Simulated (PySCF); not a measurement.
Ga2(mu-AsH2)2(H)4 (As₂Ga₂H₈), SMILES [GaH2][AsH2].[GaH2][AsH2] (of the two monomers; the molecule is their bridged dimer), neutral, multiplicity 1. Atoms are numbered in the order given.

```xyz
12

Ga     0.7973     1.0426     0.0454
Ga    -0.7973    -1.0426     0.0454
As     0.2236    -3.2554    -0.0990
H      1.5605    -2.7123     0.4410
H     -0.2696    -3.5770     1.3268
H      0.0000     0.0000     1.2322
H      2.3219     0.6558     0.0482
As    -0.2236     3.2554    -0.0990
H     -1.5605     2.7123     0.4410
H      0.2696     3.5770     1.3268
H     -2.3219    -0.6558     0.0482
H      0.0000     0.0000    -1.1436
```
Charge 0, spin multiplicity 1.

Geometry: PBE-D3(BJ)/def2-SVP. The isomer is the one that the SMILES or the coordinates give; other isomers of the formula were not compared.

Two levels are set side by side: PBE/pcSseg-1 (PySCF) and B3LYP/pcSseg-1 (PySCF). GIAO shifts against AsH3 (⁷⁵As), TMS (¹H) at the same level; non-relativistic, no solvent, atoms listed together averaged. Differences are taken from unrounded values.

| quantity | PBE |
|---|---|
| δ(⁷⁵As) of As3, As8 (ppm) | -22.5 |
| δ(¹H) of H7, H11 (ppm) | 5.85 |

**Question.** These are the PBE values. What does B3LYP give? (The exact figures need the calculation; the answer reports its results.)

**Answer.** 
```tsv
quantity	B3LYP	PBE minus B3LYP
δ(⁷⁵As) of As3, As8 (ppm)	-39.1	16.6
δ(¹H) of H7, H11 (ppm)	5.60	0.25
```

Rough cost on one machine, each run with all the roots and properties that it gave: B3LYP against PBE within a factor of 2.
